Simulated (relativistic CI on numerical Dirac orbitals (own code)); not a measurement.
Calculated levels, Hs60+

These numbers are calculated, not measured: Dirac-Coulomb-Breit CI, KLI orbitals optimised for each configuration, model QED (radiative potential, 1s self-energy scaled to tabulated hydrogen-like ionisation energies), unscaled Slater integrals (own radial code, finite nucleus).

CI space (outside the closed core [Ar] 3d10): 4s²4p⁶4d¹⁰4f², 4s²4p⁶4d⁹4f³, 4s²4p⁵4d¹⁰4f³, 4s²4p⁶4d¹⁰4f5s, 4s²4p⁶4d¹⁰4f5p, 4s²4p⁶4d¹⁰5s², 4s4p⁶4d¹⁰4f³, 4s²4p⁶4d⁹4f²5s, 4s²4p⁶4d¹⁰5s5p, 4s²4p⁶4d¹⁰4f5d, 4s²4p⁶4d⁹4f5s², 4s²4p⁶4d⁹4f²5p, 4s²4p⁶4d¹⁰5s5d, 4s²4p⁶4d¹⁰5p², 4s²4p⁶4d¹⁰4f5f, 4p⁶4d¹⁰4f⁴. Levels of other configurations are missing.

The lowest level is 4s²4p⁶4d¹⁰4f² ³H4, with 78 % of that term; Hund's rules for 4s²4p⁶4d¹⁰4f² give ³H with J = 4, in agreement.

```csv
No.,Configuration,Term,J,E (eV),%,Next component (%),Landé g
1,4s²4p⁶4d¹⁰4f²,³H,4,0.000,78,20 ¹G,0.838
2,4s²4p⁶4d¹⁰4f²,³F,2,6.316,65,30 ¹D,0.797
3,4s²4p⁶4d¹⁰4f²,³P,0,22.930,69,30 ¹S,
4,4s²4p⁶4d¹⁰4f²,³H,5,36.667,100,,1.023
5,4s²4p⁶4d¹⁰4f²,¹G,4,39.752,43,39 ³F,1.049
6,4s²4p⁶4d¹⁰4f²,³F,3,40.304,100,,1.073
7,4s²4p⁶4d¹⁰4f²,¹I,6,47.729,72,28 ³H,1.037
8,4s²4p⁶4d¹⁰4f²,³P,2,48.239,52,27 ³F,1.160
9,4s²4p⁶4d¹⁰4f²,³P,1,52.934,100,,1.492
10,4s²4p⁶4d¹⁰4f²,³H,6,77.150,72,28 ¹I,1.110
11,4s²4p⁶4d¹⁰4f²,³F,4,78.061,59,38 ¹G,1.132
12,4s²4p⁶4d¹⁰4f²,¹D,2,87.173,48,43 ³P,1.179
13,4s²4p⁶4d¹⁰4f²,¹S,0,103.905,70,30 ³P,
14,4d⁹4f³(4I°),⁵H°,4,372.202,22,22 ³G°,0.915
15,4d⁹4f³(4I°),⁵H°,3,373.702,36,24 ³G°,0.751
16,4d⁹4f³(4I°),⁵G°,2,374.866,64,30 ³F°,0.466
17,4d⁹4f³(2H°),³H°,5,375.691,22,21 ³I°,0.934
18,4d⁹4f³(4I°),³L°,7,378.372,34,21 ³K°,0.952
19,4d⁹4f³(4I°),³K°,6,378.483,25,22 ³I°,0.944
20,4d⁹4f³(2D°),³D°,2,379.615,29,18 ³P°,1.143
21,4d⁹4f³(2D°),³P°,1,382.116,26,21 ⁵D°,1.235
22,4d⁹4f³(2D°),³G°,4,384.475,27,18 ³F°,1.031
23,4d⁹4f³(2D°),³F°,3,386.867,25,23 ³D°,1.098
24,4d⁹4f³(4G°),⁵D°,0,389.982,50,45 ³P°,
25,4d⁹4f³(2F°),³F°,3,395.556,23,19 ⁵G°,1.023
26,4d⁹4f³(2F°),³H°,5,396.392,25,18 ³I°,1.006
27,4d⁹4f³(2F°),³P°,1,397.735,24,21 ⁵D°,1.354
28,4d⁹4f³(2F°),³D°,2,399.231,22,16 ⁵F°,1.086
29,4d⁹4f³(2F°),³G°,4,400.311,22,19 ³H°,1.012
30,4d⁹4f³(4I°),⁵H°,5,406.479,39,17 ⁵G°,1.078
31,4d⁹4f³(2G°),³F°,4,409.275,22,16 ⁵D°,1.153
32,4d⁹4f³(4I°),⁵I°,6,409.909,38,22 ⁵H°,1.085
33,4d⁹4f³(4I°),⁵L°,8,410.063,46,29 ³L°,1.047
34,4d⁹4f³(4I°),⁵G°,3,410.159,22,20 ⁵D°,1.107
35,4d⁹4f³(2K°),³H°,4,410.619,38,33 ⁵G°,0.961
36,4d⁹4f³(4I°),⁵G°,3,410.765,34,17 ³G°,1.050
37,4d⁹4f³(4I°),⁵K°,7,411.443,41,17 ³I°,1.059
38,4d⁹4f³(4I°),³I°,5,413.421,30,24 ³G°,1.020
39,4d⁹4f³(4F°),⁵D°,2,414.657,33,22 ⁵P°,1.528
40,4d⁹4f³(2G°),³F°,3,415.195,31,20 ³D°,1.025
41,4d⁹4f³(2K°),³H°,4,415.487,27,22 ¹G°,1.010
42,4d⁹4f³(2K°),³M°,9,415.697,34,22 ³L°,1.049
43,4d⁹4f³(4F°),⁵G°,5,416.092,30,19 ³H°,1.133
44,4d⁹4f³(2G°),³H°,6,416.130,30,27 ³K°,1.032
45,4d⁹4f³(4F°),³F°,2,416.834,27,15 ⁵S°,1.193
```

Energies count from the lowest computed level; ° marks odd parity. Percentages are summed over parent terms; the parents shown are those of the largest component, closed shells are left out there.

The mean weight of the leading LS term, summed over parents, in these 45 levels is 43 %, and that of the leading jj configuration (from the same eigenvectors) 97 %, so jj coupling describes them better and the LS labels are nominal.

At this charge energies of transitions that change n are usually good to better than 1 %, and those within a shell (Δn = 0) to a few per cent.

LS names give the leading component of a level, which can be under half, so a name can repeat, a term be missing and a line seem to break the LS rules.

Run time: the calculation behind this needed 2.9 s of wall time on one thread (processor not recorded).
